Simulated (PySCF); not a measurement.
Excitations are Tamm–Dancoff values on a coarser integration grid. The basis has no diffuse functions, so Rydberg states are missing or too high.

para-carborane (charge 0, multiplicity 1)

These are PBE-D3(BJ)/def2-SVP // B3LYP-D3(BJ)/def2-SVP run with PySCF values and carry that method's errors.

```json
{
 "HOMO": "-7.86 eV",
 "dipole_moment": "0.00 D",
 "LUMO": "-1.01 eV",
 "HOMO–LUMO gap": "6.86 eV",
 "S1 excitation (TDA)": "6.96 eV",
 "S1 oscillator strength": "0.000",
 "total_energy": "-9018.42 eV",
 "cost": "about 20 core-minutes (a rough figure)"
}
```

Bond lengths (Å): C1–B2 1.703, C1–B5 1.703, C1–B6 1.703, C1–B7 1.703, C1–B12 1.703, C1–H13 1.089, B2–B5 1.783, B2–B6 1.783, B2–B10 1.768, B2–B11 1.768, B2–H14 1.194, B3–B4 1.783, B3–B7 1.768, B3–C8 1.703, B3–B9 1.783, B3–B12 1.768, B3–H15 1.194, B4–B6 1.768, B4–B7 1.768, B4–C8 1.703, B4–B11 1.783, B4–H16 1.194, B5–B9 1.768, B5–B10 1.768, B5–B12 1.783, B5–H17 1.194, B6–B7 1.783, B6–B11 1.768, B6–H18 1.194, B7–B12 1.783, B7–H19 1.194, C8–B9 1.703, C8–B10 1.703, C8–B11 1.703, C8–H20 1.089, B9–B10 1.783, B9–B12 1.768, B9–H21 1.194, B10–B11 1.783, B10–H22 1.194, B11–H23 1.194, B12–H24 1.194. Angles (°): B2–C1–B5 63.1, B2–C1–B6 63.1, B2–C1–B7 115.7, B2–C1–B12 115.7, B2–C1–H13 117.1, B5–C1–B6 115.7, B5–C1–B7 115.7, B5–C1–B12 63.1, B5–C1–H13 117.1, B6–C1–B7 63.1, B6–C1–B12 115.7, B6–C1–H13 117.1, B7–C1–B12 63.1, B7–C1–H13 117.1, B12–C1–H13 117.1, C1–B2–B5 58.4, C1–B2–B6 58.4, C1–B2–B10 103.9, C1–B2–B11 103.9, C1–B2–H14 120.9, B5–B2–B6 108.0, B5–B2–B10 59.7, B5–B2–B11 108.2, B5–B2–H14 119.9, B6–B2–B10 108.2, B6–B2–B11 59.7, B6–B2–H14 119.9, B10–B2–B11 60.5, B10–B2–H14 126.1, B11–B2–H14 126.1, B4–B3–B7 59.7, B4–B3–C8 58.4, B4–B3–B9 108.0, B4–B3–B12 108.2, B4–B3–H15 119.9, B7–B3–C8 103.9, B7–B3–B9 108.2, B7–B3–B12 60.5, B7–B3–H15 126.1, C8–B3–B9 58.4, C8–B3–B12 103.9, C8–B3–H15 120.9, B9–B3–B12 59.7, B9–B3–H15 119.9, B12–B3–H15 126.1, B3–B4–B6 108.2, B3–B4–B7 59.7, B3–B4–C8 58.4, B3–B4–B11 108.0, B3–B4–H16 119.9, B6–B4–B7 60.5, B6–B4–C8 103.9, B6–B4–B11 59.7, B6–B4–H16 126.1, B7–B4–C8 103.9, B7–B4–B11 108.2, B7–B4–H16 126.1, C8–B4–B11 58.4, C8–B4–H16 120.9, B11–B4–H16 119.9, C1–B5–B2 58.4, C1–B5–B9 103.9, C1–B5–B10 103.9, C1–B5–B12 58.4, C1–B5–H17 120.9, B2–B5–B9 108.2, B2–B5–B10 59.7, B2–B5–B12 108.0, B2–B5–H17 119.9, B9–B5–B10 60.5, B9–B5–B12 59.7, B9–B5–H17 126.1, B10–B5–B12 108.2, B10–B5–H17 126.1, B12–B5–H17 119.9, C1–B6–B2 58.4, C1–B6–B4 103.9, C1–B6–B7 58.4, C1–B6–B11 103.9, C1–B6–H18 120.9, B2–B6–B4 108.2, B2–B6–B7 108.0, B2–B6–B11 59.7, B2–B6–H18 119.9, B4–B6–B7 59.7, B4–B6–B11 60.5, B4–B6–H18 126.1, B7–B6–B11 108.2, B7–B6–H18 119.9, B11–B6–H18 126.1, C1–B7–B3 103.9, C1–B7–B4 103.9, C1–B7–B6 58.4, C1–B7–B12 58.4, C1–B7–H19 120.9, B3–B7–B4 60.5, B3–B7–B6 108.2, B3–B7–B12 59.7, B3–B7–H19 126.1, B4–B7–B6 59.7, B4–B7–B12 108.2, B4–B7–H19 126.1, B6–B7–B12 108.0, B6–B7–H19 119.9, B12–B7–H19 119.9, B3–C8–B4 63.1, B3–C8–B9 63.1, B3–C8–B10 115.7, B3–C8–B11 115.7, B3–C8–H20 117.1, B4–C8–B9 115.7, B4–C8–B10 115.7, B4–C8–B11 63.1, B4–C8–H20 117.1, B9–C8–B10 63.1, B9–C8–B11 115.7, B9–C8–H20 117.1, B10–C8–B11 63.1, B10–C8–H20 117.1, B11–C8–H20 117.1, B3–B9–B5 108.2, B3–B9–C8 58.4, B3–B9–B10 108.0, B3–B9–B12 59.7, B3–B9–H21 119.9, B5–B9–C8 103.9, B5–B9–B10 59.7, B5–B9–B12 60.6, B5–B9–H21 126.1, C8–B9–B10 58.4, C8–B9–B12 103.9, C8–B9–H21 120.9, B10–B9–B12 108.2, B10–B9–H21 119.9, B12–B9–H21 126.1, B2–B10–B5 60.5, B2–B10–C8 103.9, B2–B10–B9 108.1, B2–B10–B11 59.7, B2–B10–H22 126.1, B5–B10–C8 103.9, B5–B10–B9 59.7, B5–B10–B11 108.2, B5–B10–H22 126.1, C8–B10–B9 58.4, C8–B10–B11 58.4, C8–B10–H22 120.9, B9–B10–B11 108.0, B9–B10–H22 119.9, B11–B10–H22 119.9, B2–B11–B4 108.2, B2–B11–B6 60.5, B2–B11–C8 103.9, B2–B11–B10 59.7, B2–B11–H23 126.1, B4–B11–B6 59.7, B4–B11–C8 58.4, B4–B11–B10 108.0, B4–B11–H23 119.9, B6–B11–C8 103.9, B6–B11–B10 108.2, B6–B11–H23 126.1, C8–B11–B10 58.4, C8–B11–H23 120.9, B10–B11–H23 119.9, C1–B12–B3 103.9, C1–B12–B5 58.4, C1–B12–B7 58.4, C1–B12–B9 103.9, C1–B12–H24 120.9, B3–B12–B5 108.1, B3–B12–B7 59.7, B3–B12–B9 60.5, B3–B12–H24 126.1, B5–B12–B7 108.0, B5–B12–B9 59.7, B5–B12–H24 119.9, B7–B12–B9 108.2, B7–B12–H24 119.9, B9–B12–H24 126.1.
Charge 0, spin multiplicity 1.
